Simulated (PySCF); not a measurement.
Stationary points of [B4]+ at multiplicity 2, optimised with PBE0-D3(BJ)/def2-SVP, unrestricted, density fitting in PySCF 2.14.0. Energies in kcal/mol relative to structure 4; the second column of energies is the same functional in def2-TZVP, all at the same geometries.

Structure 1:

```xyz
4

B     -0.0011    -0.0013     0.0000
B      1.5742    -0.0003     0.0000
B     -0.7881     1.3633     0.0000
B     -0.7867    -1.3617     0.0000
```
Charge +1, spin multiplicity 2.

Structure 2:

```xyz
4

B      1.1015     0.0000     0.0000
B      0.0000     1.1015     0.0000
B     -1.1015     0.0000     0.0000
B      0.0000    -1.1015     0.0000
```
Charge +1, spin multiplicity 2.

Structure 3:

```xyz
4

B     -0.0083     0.0172     0.9978
B      1.0613     0.1030    -0.3434
B     -0.4317     0.7495    -0.3151
B     -0.6165    -0.8670    -0.3433
```
Charge +1, spin multiplicity 2.

| structure | point group | nature | def2-SVP | def2-TZVP |
|---|---|---|---|---|
| 1 B4 | D3h | not proven a minimum (small imaginary modes left: 37i cm⁻¹) | 54.5 | (withheld) |
| 2 B4 | D4h | first-order saddle, 161i cm⁻¹ | 0.2 | 0.0 |
| 3 B4 | Cs | minimum | 29.5 | (withheld) |
| 4 B4 | D2h | minimum | 0.0 | 0.0 |
| 5 B4 | D∞h | minimum | 42.9 | 51.7 |
| 6 B4 | D2h | minimum | 14.4 | 14.3 |
| 7 B4 | D∞h | minimum | 51.6 | 51.4 |

Structure 4 is a rhombus close to the square 2. Structures 5 and 7 are linear chains of nearly the same geometry, so their def2-SVP energies belong to different SCF solutions. The def2-TZVP single point of 5 probably landed on the higher solution, that of 7, and its rise should not be read as a basis effect.

Task: What belongs in the gaps?

Result: 
- 1 B4, def2-TZVP: 53.0
- 3 B4, def2-TZVP: 30.9
